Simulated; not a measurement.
Cs+, configuration [Xe]. All-electron calculation, scalar-relativistic Kohn-Sham, LDA (Slater exchange, Perdew-Wang correlation), spin-polarised, spherical densities, finite nucleus; Fermi nuclear charge, rms radius 4.8041 fm. Program: a radial shooting solver on a logarithmic mesh with Libxc functionals.

Normalised radial functions P(r) = r R(r), r in bohr:

r,4d,5p
0.001694,0.0000,0.0013
0.002694,0.0001,0.0029
0.004251,0.0002,0.0064
0.006761,0.0008,0.0141
0.01075,0.0028,0.0302
0.0171,0.0098,0.0609
0.02698,0.0315,0.1095
0.04291,0.0939,0.1645
0.06825,0.2416,0.1666
0.1077,0.4866,0.0286
0.1713,0.6710,-0.2108
0.2724,0.3591,-0.1919
0.4332,-0.5689,0.2447
0.6835,-1.1991,0.3334
1.087,-0.8515,-0.3393
1.729,-0.2516,-0.7951
2.728,-0.0273,-0.5271
4.338,-0.0006,-0.1346
6.899,0.0000,-0.0099
10.97,0.0000,-0.0001

4d: eigenvalue -79.570 eV, 1 radial node at r = 0.333 bohr, <r> = 0.837 bohr, 90 % of the charge inside 1.27 bohr. 5p: eigenvalue -18.829 eV, 3 radial nodes at r = 0.114, 0.343, 0.890 bohr, <r> = 2.07 bohr, 90 % of the charge inside 3.06 bohr.

The run behind this needed 7.3 s of wall time on one thread (processor not recorded).
